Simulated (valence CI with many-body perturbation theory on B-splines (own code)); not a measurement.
# E1 transitions of Fm⁸⁶⁺

Level of theory: relativistic CI+MBPT: four valence electrons over a frozen Dirac-Fock core [Ne], a basis of 11 s, 11 p, 10 d, 8 f, 5 g, 2 h functions for each j, with the one-electron correlation potential Σ1 (screened to all orders), the two-electron term Σ2, the three-electron term Σ3, Breit, model QED; selected single and double excitations, second order for the rest, scaled by the run's own slope (own B-spline code, finite nucleus).

The last digits are not significant, and no measured levels were compared; by estimate large intervals hold to a few tenths of a per cent, small ones and those within an open d or f shell to about a per cent. Among the levels kept, up to 610 cm⁻¹ of a level comes from second order outside the variational space, and about a tenth of that is noise between levels of different J, which matters for small intervals.

Lines 1 to 50 of 524 in falling wavelength, among levels below 441.67 Ry, chosen from the strongest by gf and those to the six lowest levels. Wavelengths and rates use the calculated energies. Electric multipoles are in the length gauge with retardation, E1 and E2 with the static RPA response of the core. Weak lines are less certain than strong ones. Lines between different terms over intervals too small for the method are left out, as are lines whose strength nearly cancels. Where a level lies close to another of its J and parity, the split of strength between their lines is uncertain. The highest levels of a list are the least certain.

Levels are named by their leading jj configuration (3d3/2^4 stands for four electrons in 3d with j = 3/2), which in mixed levels can hold well under half, so a name can repeat and another be missing. Letters in brackets count levels of one name in rising energy.

| λ vac (Å) | Upper | Lower | A (s⁻¹) | S (a.u.) |
| --- | --- | --- | --- | --- |
| 54.48 | (3s 3p1/2 3d3/2 3d5/2) J=5 | (3s^2 3d3/2 3d5/2) J=4 | 2.47e+10 | 2.17e-02 |
| 52.30 | (3s 3p1/2 3p3/2 3d3/2) J=4 | (3s^2 3p3/2 3d3/2) J=3 | 2.35e+10 | 1.49e-02 |
| 46.42 | (3s 3p1/2 3d5/2^2) J=5 | (3s^2 3d5/2^2) J=4 | 6.07e+10 | 3.30e-02 |
| 46.38 | (3s 3p1/2 3p3/2 3d5/2) J=5 | (3s^2 3p3/2 3d5/2) J=4 | 4.70e+10 | 2.55e-02 |
| 45.99 | (3s 3p1/2 3p3/2^2) J=3 | (3s^2 3p3/2^2) J=2 | 3.76e+10 | 1.26e-02 |
| 45.71 | (3s 3p1/2^2 3p3/2) J=2 | (3s^2 3p1/2 3p3/2) J=2 | 2.92e+10 | 6.87e-03 |
| 45.53 | (3s 3p1/2 3d5/2^2) J=3 [a] | (3s^2 3d5/2^2) J=2 | 5.61e+10 | 1.83e-02 |
| 45.35 | (3s 3p1/2 3p3/2 3d5/2) J=4 [c] | (3s^2 3p3/2 3d5/2) J=3 | 3.44e+10 | 1.43e-02 |
| 44.69 | (3s 3p1/2 3p3/2 3d5/2) J=3 [b] | (3s^2 3p3/2 3d5/2) J=2 | 4.69e+10 | 1.45e-02 |
| 44.21 | (3s 3p1/2^2 3d5/2) J=3 | (3s^2 3p1/2 3d5/2) J=3 | 4.08e+10 | 1.22e-02 |
| 44.16 | (3s 3p1/2 3p3/2 3d3/2) J=3 [c] | (3s^2 3p3/2 3d3/2) J=3 | 5.16e+10 | 1.54e-02 |
| 43.74 | (3s 3p1/2^2 3p3/2) J=2 | (3s^2 3p1/2 3p3/2) J=1 | 3.97e+10 | 8.19e-03 |
| 43.62 | (3s 3p1/2^2 3d5/2) J=3 | (3s^2 3p1/2 3d5/2) J=2 | 6.38e+10 | 1.83e-02 |
| 43.28 | (3s 3p1/2 3d5/2^2) J=2 [b] | (3s^2 3d5/2^2) J=2 | 6.07e+10 | 1.22e-02 |
| 42.98 | (3s 3p1/2 3d3/2 3d5/2) J=3 [c] | (3s 3p1/2 3p3/2 3d5/2) J=3 [d] | 5.10e+10 | 1.40e-02 |
| 42.85 | (3s 3p1/2 3d3/2 3d5/2) J=4 [a] | (3s 3p1/2 3p3/2 3d5/2) J=3 [c] | 3.61e+10 | 1.26e-02 |
| 42.63 | (3s 3p1/2^2 3d3/2) J=1 | (3s^2 3p1/2 3d3/2) J=2 | 7.96e+10 | 9.14e-03 |
| 42.55 | (3s 3p1/2 3d5/2^2) J=4 [b] | (3s^2 3d5/2^2) J=4 | 5.01e+10 | 1.71e-02 |
| 42.49 | (3p1/2 3p3/2^2 3d3/2) J=4 | (3s 3p3/2^2 3d3/2) J=4 | 3.88e+10 | 1.32e-02 |
| 42.11 | (3s 3p1/2 3d5/2^2) J=3 [b] | (3s^2 3d5/2^2) J=4 | 6.48e+10 | 1.67e-02 |
| 42.10 | (3s 3p1/2 3d3/2 3d5/2) J=3 [e] | (3s^2 3d3/2 3d5/2) J=4 | 4.64e+10 | 1.20e-02 |
| 41.92 | (3p1/2^2 3d5/2^2) J=4 | (3s 3p1/2 3d5/2^2) J=3 [b] | 9.27e+10 | 3.03e-02 |
| 41.81 | (3s 3p1/2 3p3/2 3d5/2) J=3 [d] | (3s^2 3p3/2 3d5/2) J=3 | 4.85e+10 | 1.22e-02 |
| 41.64 | (3p1/2 3p3/2^2 3d3/2) J=3 | (3s 3p3/2^2 3d3/2) J=3 [a] | 4.60e+10 | 1.15e-02 |
| 41.57 | (3s 3p1/2^2 3d3/2) J=1 | (3s 3p1/2^2 3p3/2) J=1 | 3.28e+10 | 3.49e-03 |
| 41.49 | (3p1/2^2 3d5/2^2) J=4 | (3s 3p1/2 3d5/2^2) J=4 [b] | 7.79e+10 | 2.47e-02 |
| 41.03 | (3s 3p1/2^2 3d5/2) J=2 | (3s^2 3p1/2 3d5/2) J=3 | 9.17e+10 | 1.56e-02 |
| 40.98 | (3s 3p1/2^2 3d3/2) J=2 | (3s^2 3p1/2 3d3/2) J=2 | 6.89e+10 | 1.17e-02 |
| 40.97 | (3p1/2^2 3d5/2^2) J=2 | (3s 3p1/2 3d5/2^2) J=1 [a] | 6.61e+10 | 1.12e-02 |
| 40.91 | (3s 3p1/2^2 3p3/2) J=1 | (3s^2 3p1/2 3p3/2) J=2 | 8.68e+10 | 8.80e-03 |
| 40.90 | (3p1/2^2 3d3/2 3d5/2) J=3 | (3s 3p1/2 3d3/2 3d5/2) J=3 [c] | 6.77e+10 | 1.60e-02 |
| 40.86 | (3p1/2^2 3p3/2 3d3/2) J=3 | (3s 3p1/2 3p3/2 3d3/2) J=3 [c] | 5.39e+10 | 1.27e-02 |
| 40.77 | (3p1/2^2 3d5/2^2) J=2 | (3s 3p1/2 3d5/2^2) J=2 [b] | 1.06e+11 | 1.77e-02 |
| 40.57 | (3p1/2^2 3p3/2 3d3/2) J=2 | (3s 3p1/2 3p3/2 3d3/2) J=2 [b] | 6.49e+10 | 1.07e-02 |
| 40.08 | (3p1/2^2 3d3/2 3d5/2) J=2 | (3s 3p1/2 3d3/2 3d5/2) J=2 [b] | 6.65e+10 | 1.06e-02 |
| 40.00 | (3s 3p1/2^2 3d3/2) J=2 | (3s 3p1/2^2 3p3/2) J=1 | 2.45e+10 | 3.87e-03 |
| 39.93 | (3s^2 3p1/2 3d3/2) J=2 | (3s^2 3p1/2 3p3/2) J=2 | 2.60e+10 | 4.08e-03 |
| 39.82 | (3p1/2^2 3d5/2^2) J=0 | (3s 3p1/2 3d5/2^2) J=1 [b] | 3.55e+11 | 1.11e-02 |
| 39.78 | (3s 3p1/2 3d3/2 3d5/2) J=3 [c] | (3s 3p1/2 3p3/2 3d5/2) J=4 [c] | 6.21e+10 | 1.35e-02 |
| 39.53 | (3s 3p1/2 3p3/2 3d5/2) J=3 [c] | (3s^2 3p3/2 3d5/2) J=4 | 7.01e+10 | 1.50e-02 |
| 39.32 | (3s 3p1/2^2 3p3/2) J=1 | (3s^2 3p1/2 3p3/2) J=1 | 3.65e+10 | 3.29e-03 |
| 39.05 | (3s 3p3/2 3d3/2^2) J=2 [a] | (3s 3p3/2^2 3d3/2) J=3 [a] | 8.25e+10 | 1.21e-02 |
| 38.98 | (3p1/2^2 3d3/2 3d5/2) J=3 | (3p1/2^2 3p3/2 3d5/2) J=2 | 5.16e+10 | 1.06e-02 |
| 38.96 | (3p1/2^2 3d5/2^2) J=2 | (3s 3p1/2 3d5/2^2) J=3 [a] | 1.55e+11 | 2.27e-02 |
| 38.86 | (3p1/2^2 3d3/2 3d5/2) J=4 | (3s 3p1/2 3d3/2 3d5/2) J=4 [b] | 6.93e+10 | 1.81e-02 |
| 38.84 | (3s 3p3/2 3d3/2^2) J=3 [a] | (3s 3p3/2^2 3d3/2) J=4 | 1.12e+11 | 2.27e-02 |
| 38.83 | (3p1/2^2 3d3/2^2) J=2 | (3p1/2^2 3p3/2 3d3/2) J=2 | 9.85e+10 | 1.42e-02 |
| 38.72 | (3p1/2^2 3p3/2 3d5/2) J=2 | (3s 3p1/2 3p3/2 3d5/2) J=3 [b] | 1.22e+11 | 1.74e-02 |
| 38.70 | (3p1/2^2 3d3/2 3d5/2) J=2 | (3s 3p1/2 3d3/2 3d5/2) J=3 [b] | 9.32e+10 | 1.33e-02 |
| 38.66 | (3p1/2^2 3d3/2^2) J=2 | (3s 3p1/2 3d3/2^2) J=3 | 1.59e+11 | 2.26e-02 |

The run behind this took 1.8 min (wall time) on one thread of Arm Neoverse V2. The host was shared with other jobs, which can slow a run.
